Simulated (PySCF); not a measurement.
Unrelated species, one level of theory. Method: PySCF, TDDFT B3LYP/def2-SVPD, vertical, gas phase, core orbitals frozen in the response. Geometries: PBE0-D3(BJ)/def2-SVP; one conformer of each isolated species. Triplets are in the Tamm–Dancoff approximation. Atoms past krypton carry core potentials; spin–orbit coupling is left out.

Task: Rank by computed HOMO energy, lowest first.
A. `[NH3]->[Ag][Cl]`
B. `C[CH2][In](<-[SH2])([CH2]C)[CH2]C`
C. `CC#C[SiH2][AsH][SiH3]`
D. `FC(F)[C@@H]1CC[Se]1`
E. `CC(C)(C)CO`

Result: E (-7.66 eV), C (-6.94 eV), A (-6.61 eV), D (-6.33 eV), B (-6.01 eV).

| SMILES | HOMO (eV) | α (au) | first f ≥ 0.01 (nm) | LUMO (eV) | T1 (eV) | gap (eV) | S1 mainly |
| --- | --- | --- | --- | --- | --- | --- | --- |
| CC(C)(C)CO | -7.66 | 69.0 | 165 | 0.15 | 6.36 | 7.81 | H→L (93%) |
| CC#C[SiH2][AsH][SiH3] | -6.94 | 129.7 | 221 | -0.55 | 4.73 | 6.39 | H→L+1 (56%) |
| [NH3]->[Ag][Cl] | -6.61 | 55.6 | 257 | -1.54 | 4.12 | 5.07 | H-1/H→L (98%) |
| FC(F)[C@@H]1CC[Se]1 | -6.33 | 75.7 | 232 | -1.17 | – | 5.16 | H→L (99%) |
| C[CH2][In](<-[SH2])([CH2]C)[CH2]C | -6.01 | 140.8 | 256 | -0.78 | 4.45 | 5.23 | H→L (87%) |

H and L stand for HOMO and LUMO; a dash means that no computed state gives the value. A slash joins orbitals within 0.01 eV of each other, whose weights are summed (≥ marks a lower bound).

- `CC(C)(C)CO`: Löwdin shares by element: HOMO oxygen 59%, carbon 16% or more, hydrogen 15% or more; LUMO oxygen 28%, hydrogen 23% or more, carbon 13% or more (atoms not listed hold the other 36%).
- `CC#C[SiH2][AsH][SiH3]`: Löwdin shares by element: HOMO arsenic 50%, carbon 17% or more, silicon 11% or more (atoms not listed hold the other 22%); LUMO carbon 31% or more, arsenic 21%, silicon 19% or more (atoms not listed hold the other 30%).
- `[NH3]->[Ag][Cl]`: for S1 the Löwdin share of silver is 13% in HOMO and 47% in LUMO.
- `FC(F)[C@@H]1CC[Se]1`: Löwdin shares by element: HOMO selenium 74%, carbon 18% or more; LUMO selenium 58%, carbon 28% or more.
- `C[CH2][In](<-[SH2])([CH2]C)[CH2]C`: Löwdin shares by element: HOMO (one of a set within 0.03 eV) carbon 56% or more, indium 17% (atoms not listed hold the other 27%); LUMO sulfur 36%, hydrogen 24% or more, indium 18% (atoms not listed hold the other 22%).

Run times: 5 timed runs behind this (TDDFT B3LYP/def2-SVPD; inputs of 6 to 25 atoms) took 7.3 s to 4.8 min of wall time each (median 1.8 min), on one thread of AMD EPYC or Arm Neoverse V2 (where recorded). Some hosts were shared with other jobs, which can slow a run.
